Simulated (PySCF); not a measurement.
The same groups moved round the core (azulene hydroxy+boryl). All species are isolated molecules in the gas phase. One relaxed conformer stands for each flexible species; it need not be the lowest. Strings in code marks are SMILES.

The HOMO–LUMO gap from two functionals at the same geometries (PBE0-D3(BJ)/def2-SVP), both in PySCF: PBE-D3(BJ)/def2-TZVP and ωB97X-D3(BJ)/def2-TZVP. 

```tsv
species	PBE-D3(BJ)/def2-TZVP (eV)	ωB97X-D3(BJ)/def2-TZVP (eV)
`c1ccc(c(c2cccc-21)B)O`	1.86	7.05
`c1c2cccc-2cc(O)cc1B`	1.76	6.79
`Bc1cc2ccc(O)ccc-2c1`	1.85	7.10
`c12-c(ccc(cc1)B)cc(c2)O`	1.86	7.02
```

Over these rows, drawn at random from the members with no instability flagged (it was tested for open shells, ions and some series alone), PBE minus ωB97X-D3(BJ): mean -5.16 eV, from -5.25 eV to -5.02 eV.
